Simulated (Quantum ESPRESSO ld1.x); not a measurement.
Question: The mean radii <r> (bohr) of the occupied orbitals of an atom or ion are listed with their occupations. All-electron calculation, scalar-relativistic Kohn-Sham, PW91, spin-unpolarised, spherical densities, point nucleus. Program: ld1.x of Quantum ESPRESSO 7.5.

orbital  occ.      <r>
1s          2  0.01320
2s          2  0.05541
2p          6  0.05199
3s          2   0.1430
3p          6   0.1479
3d         10   0.1347
4s          2   0.3091
4p          6   0.3341
4d         10   0.3462
4f         14   0.3404
5s          2   0.6389
5p          6   0.7209
5d         10   0.8434
6s          2    1.416
6p          6    1.773
7s          1    3.766
5f          6    1.411

Name the element and its charge.

Answer: Z = 94, plutonium, charge +1: Pu+ in [Rn] 5f6 7s1. The 1s radius gives Z: for a bare nucleus <r> = (2 gamma + 1)/(2Z) with gamma = sqrt(1 - (Z/c)^2), 0.01306 bohr for Z = 94, and screening makes it slightly larger (0.01320 here). The occupations add up to 93, and the charge is Z minus that.

Cost: the calculation behind this took 0.93 s on one thread (processor not recorded).
